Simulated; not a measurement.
A set of 12 reactions (isomerisation), with CCSD(T)/CBS values in kJ/mol:

| reaction | ΔE |
| --- | --- |
| `N=CCS` → `CC(N)=S` | -76.8 |
| `FCC1CO1` → `CC1(F)CO1` | -45.2 |
| `CC([SiH3])C=N` → `C=CCN[SiH3]` | -23.2 |
| `FC1=C[C@H](F)[C@H]1F` → `FCC#CC(F)F` | 37.1 |
| `N#CC1=CCCC1` → `Cc1cccnc1` | -54.8 |
| `CO[SiH2]CF` → `COC[SiH2]F` | -53.3 |
| `CO[SiH2]CF` → `C[SiH](F)CO` | -151.2 |
| `Cl[SiH2]C[SiH2]Cl` → `C[SiH2][SiH](Cl)Cl` | 10.8 |
| `C[CH2][Zn][NH2]` → `C[N](C)[ZnH]` | 90.6 |
| `C=C([SiH3])NBF` → `NB(F)/C=C/[SiH3]` | -61.0 |
| `C/C=C(\C)CC` → `C/C=C/CCC` | 5.4 |
| `OC1=NC[SiH2]1` → `C1=NCO[SiH2]1` | -131.0 |

Calculated with an electronic-structure code (gas phase, PBE0-D4/def2-TZVP geometries, no zero-point term in ΔE). CCSD(T)/CBS adds triple-zeta CCSD(T) − MP2 to the extrapolated MP2 energy (def2 sets, frozen cores). Double bonds are as drawn, so ΔE can hold a change between cis and trans. DFT in def2-TZVPP. B3LYP here is the variant with VWN-RPA as its local correlation; programs differ in this. Scalar relativity is left out up to krypton. One conformer a species, not always the lowest.

Question: Give the mean, mean absolute and largest difference (level minus CCSD(T)/CBS, kJ/mol) for: PBE-D4, B3LYP-D4, ωB97X-V, PBE, PBE0, B3LYP, SCS-MP2/def2-TZVPP, CCSD(T)/def2-TZVPP, HF/def2-QZVPP, MP2/def2-QZVPP, SCS-MP2/def2-QZVPP, HF/CBS(def2), MP2/CBS(def2), CCSD/CBS(def2). (An estimate is asked.)

Answer: the program gave:
```tsv
level	mean	mean absolute	largest
PBE-D4	-0.1	11.4	-23.6
B3LYP-D4	-2.9	7.1	-23.2
ωB97X-V	1.4	5.7	15.1
PBE	0.0	9.9	22.1
PBE0	-0.5	8.2	-20.5
B3LYP	-2.8	6.5	-18.9
SCS-MP2/def2-TZVPP	1.3	4.9	13.6
CCSD(T)/def2-TZVPP	1.0	2.9	-7.3
HF/def2-QZVPP	-2.8	11.8	21.4
MP2/def2-QZVPP	-1.5	4.4	-9.1
SCS-MP2/def2-QZVPP	0.6	3.5	-11.7
HF/CBS(def2)	-2.8	11.8	-21.4
MP2/CBS(def2)	-1.8	5.0	-11.7
CCSD/CBS(def2)	0.2	2.3	7.3
```

The largest T1 diagnostic in the set is 0.016, for `CC(N)=S` (customary mark 0.02).

CCSD(T)/CBS is a level of theory with its own doubt, and the functionals carry their triple-zeta basis error, so these figures describe this set and don't rank the functionals.

Wall-clock times of runs on species here (9 to 18 atoms): PBE-D4/def2-TZVPP single point (23 runs), 1.7 to 17 s each on 2 to 4 threads, plus one NVIDIA H100 GPU for 4 of the runs; PBE0-D4/def2-TZVP vibrational analysis (14 runs), 90 s to 4.2 min each on 2 to 4 threads, plus one NVIDIA H100 GPU for 3 of the runs. They ran on various AMD EPYC, Arm Neoverse and Intel Xeon processors (where recorded). Some hosts and some GPUs were shared, and the program was a development build.
